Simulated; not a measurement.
H₇Ge₃, charge +1, singlet, geometry from GFN2-xTB (a state made from the parent by changing its charge); B3LYP/pcseg-1 run with an electronic-structure code.

The input:
Input:
```yaml
crystal:
  periodic: [false, false, false]
  atoms:
    - {symbol: Ge, position_ang: [2.10517554, 0.54051436, -0.10919546]}
    - {symbol: Ge, position_ang: [-0.00563252, -0.83524461, -0.31411697]}
    - {symbol: Ge, position_ang: [-2.08063601, 0.28223317, 0.41586544]}
    - {symbol: H, position_ang: [3.14162092, 0.62685163, 1.04993903]}
    - {symbol: H, position_ang: [2.73953943, 1.57426415, -1.08683045]}
    - {symbol: H, position_ang: [0.23661917, -1.17295556, -1.78334654]}
    - {symbol: H, position_ang: [0.57347034, -2.02605648, 0.44626259]}
    - {symbol: H, position_ang: [-3.15341794, -0.74232271, 0.24126009]}
    - {symbol: H, position_ang: [-2.26261313, 1.47000286, -0.47692958]}
    - {symbol: H, position_ang: [-1.88024295, 0.67012238, 1.84794890]}
basis:
  gaussian:
    orbitals: pcseg-1.json
hamiltonian:
  xc: b3lyp
total_charge: 1
```
The basis file holds pcseg-1 in the JSON format of the Basis Set Exchange.

Output, abridged:

```
Functional definition: B3LYP
1098 factors; integrals over basis functions are off by at most 6.2e-4 eV
mean field evaluation 1: about -169644.6309 eV, gradient 1.6e1 eV
mean field evaluation 2: about -169644.9412 eV, gradient 1.4e1 eV
mean field evaluation 4: about -169645.7635 eV, gradient 4.1e-1 eV
mean field evaluation 8: about -169645.7816 eV, gradient 4.7e-2 eV
mean field evaluation 16: about -169645.7816 eV, gradient 2.5e-5 eV
mean field -169645.78156619 eV, -6234.3674825166 hartree, gradient 2.5e-5 eV, S^2 0.000000; 0 other end points of the search recorded, 0 dependent functions left out
reference -169645.78188646 eV, -6234.3674942863 hartree; 51, 51 occupied and 65, 65 virtual orbitals, 1098 factors
Total energy: -169645.78188646 eV, -6234.3674942863 hartree
```
